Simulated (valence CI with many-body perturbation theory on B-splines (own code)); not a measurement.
Basis-set convergence for No LXXX

Calculated by relativistic CI+MBPT: five valence electrons over a frozen Dirac-Fock core [Ar], a basis of 7 s, 7 p, 8 d, 6 f, 4 g, 1 h functions for each j, with the one-electron correlation potential Σ1 (screened to all orders), the two-electron term Σ2, the three-electron term Σ3, Breit, model QED; selected single and double excitations, second order for the rest, scaled by the run's own slope (own B-spline code, finite nucleus).

No measured spectrum was set against this ion. As an estimate, large intervals hold to a few tenths of a per cent, small ones and those within an open d or f shell to about a per cent. The list stops below the first excitations out of the core. Only levels of the ground parity were solved; by the run's estimate the other parity begins above the list, which can be wrong where configurations are misplaced.

The reference run has the lowest level (3d3/2^4 3d5/2) J=5/2 and an ionisation energy of 10661.6 eV. Its largest variational space holds 19996 state functions.

Levels are named by their leading jj configuration (3d3/2^4 stands for four electrons in 3d with j = 3/2), which in mixed levels can hold well under half, so a name can repeat and another be missing. Letters in brackets count levels of one name in rising energy.

Changed runs:
A. basis 6 s, 6 p, 5 d, 5 f, 1 g
B. basis 5 s, 5 p, 4 d, 4 f

Excitation energies of the reference run in cm⁻¹, and shifts in cm⁻¹:

| Level | Reference | A | B |
| --- | --- | --- | --- |
| (3d3/2^3 3d5/2^2) J=5/2 [a] | 2450470 | -285 | -637 |
| (3d3/2^3 3d5/2^2) J=11/2 | 2565270 | +51 | +204 |
| (3d3/2^3 3d5/2^2) J=7/2 [a] | 2571090 | -96 | +106 |
| (3d3/2^3 3d5/2^2) J=3/2 [a] | 2610560 | -135 | +31 |
| (3d3/2^3 3d5/2^2) J=9/2 | 2653540 | -1.3 | +615 |
| (3d3/2^3 3d5/2^2) J=5/2 [b] | 2714620 | +25 | +961 |
| (3d3/2^3 3d5/2^2) J=7/2 [b] | 2761160 | +51 | +987 |
| (3d3/2^3 3d5/2^2) J=1/2 | 2796130 | -13 | +1096 |
| (3d3/2^3 3d5/2^2) J=3/2 [b] | 3019800 | +146 | +1607 |
| Ionisation energy (eV) | 10661.6 | -0.096 | -0.21 |

Cost: 3 timed runs behind this needed 13 to 26 s of wall time each, on one thread of Arm Neoverse V2. The hosts were shared, so the times are rough.
